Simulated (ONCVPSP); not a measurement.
**Ra (Z = 88) ONCV: all-electron and pseudo phase curves**

ONCVPSP 4.0.1 input, shortened (lines: element, Z, core and valence counts, functional; n l f; lmax; l rc ep ncon nbas qcut; lloc lpopt rc5 dvloc0; l nproj debl; icmod fcfact rcfact), PW91, scalar-relativistic:

```
  Ra 88.00   13    3  -109134      upf
    1    0    2.00
    2    0    2.00
    2    1    6.00
    3    0    2.00
    3    1    6.00
    3    2   10.00
    4    0    2.00
    4    1    6.00
    4    2   10.00
    4    3   14.00
    5    0    2.00
    5    1    6.00
    5    2   10.00
    6    0    2.00
    6    1    6.00
    7    0    2.00
    2
    0    2.55    0.00    3    8    5.20
    1    2.65    0.00    3    6    5.60
    2    2.40    0.21    5    9    4.10
    2    5    2.40    0.00
    0    2    4.00
    1    2    3.80
    2    0    1.60
    1    0.45    0.00
```

In the d channel the program set the typed energies aside and used 0.050 Ha.

The phase is arctan(r·R′/R) of the radial function R(r), unwrapped; energies in Ha, scanned from -3 to 5 Ha. A pole is an energy at which the radial function vanishes at the test radius. The pseudo phase is shifted by a multiple of π to meet the all-electron one at the reference energy, and phase errors are pseudo minus all-electron; the curves can meet again beyond the range given. Levels narrower than the energy grid can be missing from the lists of poles.

```
channel  radius (bohr)  reference energy (Ha)  poles, all-electron  poles, pseudo  unbroken range about the reference energy with phases within 0.05 rad  phase error 1 Ha above the reference energy (rad)
      s           2.59                  -0.12          -1.05, 3.10    -1.05, 3.12                                                        the whole range                                             +0.001
      p           2.68                  -0.61          -0.16, 3.83    -0.17, 3.82                                                        the whole range                                             -0.002
      d           2.44                   0.05          -2.52, 1.69           1.51                                                            -2.3 to 2.0                                             -0.016
```

Phases in the s channel:

| E (Ha) | all-electron | pseudo |
| --- | --- | --- |
| -2.98 | 1.330 | 1.330 |
| -2.54 | 1.279 | 1.279 |
| -2.10 | 1.169 | 1.169 |
| -1.66 | 0.588 | 0.588 |
| -1.22 | -1.429 | -1.429 |
| -0.78 | -1.695 | -1.695 |
| -0.34 | -1.846 | -1.846 |
| 0.10 | -2.088 | -2.088 |
| 0.54 | -2.884 | -2.884 |
| 0.98 | -4.080 | -4.079 |
| 1.42 | -4.429 | -4.428 |
| 1.86 | -4.560 | -4.559 |
| 2.30 | -4.631 | -4.631 |
| 2.74 | -4.680 | -4.679 |
| 3.18 | -4.719 | -4.717 |
| 3.62 | -4.755 | -4.753 |
| 4.06 | -4.796 | -4.792 |
| 4.50 | -4.851 | -4.843 |
| 4.94 | -4.947 | -4.927 |

Cost: the ONCVPSP run behind this took 12 s (wall time) on one thread (processor not recorded).
